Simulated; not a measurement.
Results of a calculation; reference values are marked as such.
Species: Pu XLII. Configuration: [Kr] 4d10 4f7. Level of theory: non-relativistic Kohn-Sham, TPSS, spin-polarised, spherical densities, point nucleus; open shells are filled with parallel spins first (spin-orbit coupling, left out, can overturn this in heavy ions); meta-GGA in the generalised Kohn-Sham scheme; relativity is left out, which matters for an element this heavy (a radial shooting solver on a logarithmic mesh with Libxc functionals).

Radial electron density D(r) = 4 pi r^2 rho(r):

| r (bohr) | D(r) (e/bohr) | spin D(r) |
|---|---|---|
| 0.0006021 | 2.439 | -0.0000546 |
| 0.0007654 | 3.822 | -0.0000855 |
| 0.000973 | 5.941 | -0.000133 |
| 0.001237 | 9.137 | -0.000204 |
| 0.001585 | 14.05 | -0.000314 |
| 0.002015 | 20.95 | -0.000468 |
| 0.002562 | 30.56 | -0.000682 |
| 0.003256 | 43.36 | -0.000968 |
| 0.00414 | 59.40 | -0.00133 |
| 0.005263 | 77.90 | -0.00175 |
| 0.00669 | 96.74 | -0.00220 |
| 0.008505 | 112.5 | -0.00267 |
| 0.0109 | 121.3 | -0.00323 |
| 0.01385 | 120.8 | -0.00410 |
| 0.01761 | 115.1 | -0.00582 |
| 0.02239 | 114.1 | -0.00887 |
| 0.02846 | 127.6 | -0.0121 |
| 0.03618 | 153.9 | -0.00807 |
| 0.046 | 174.0 | 0.0292 |
| 0.05848 | 169.5 | 0.183 |
| 0.07494 | 151.9 | 0.737 |
| 0.09526 | 154.3 | 2.33 |
| 0.1211 | 166.8 | 6.17 |
| 0.154 | 144.4 | 13.2 |
| 0.1957 | 102.3 | 21.9 |
| 0.2488 | 97.16 | 27.0 |
| 0.3163 | 101.3 | 23.2 |
| 0.4021 | 64.50 | 12.8 |
| 0.5152 | 19.49 | 3.94 |
| 0.655 | 2.664 | 0.633 |
| 0.8327 | 0.1384 | 0.0433 |
| 1.059 | 0.002219 | 0.000970 |

D(r) has 4 maxima, at r = 0.0121, 0.0498, 0.122, 0.294 bohr, and minima at 0.0205, 0.0825, 0.224 bohr, inside which lie 1.91, 11.50, 30.66 electrons.

The run behind this took 0.16 s of wall time on one thread (processor not recorded).
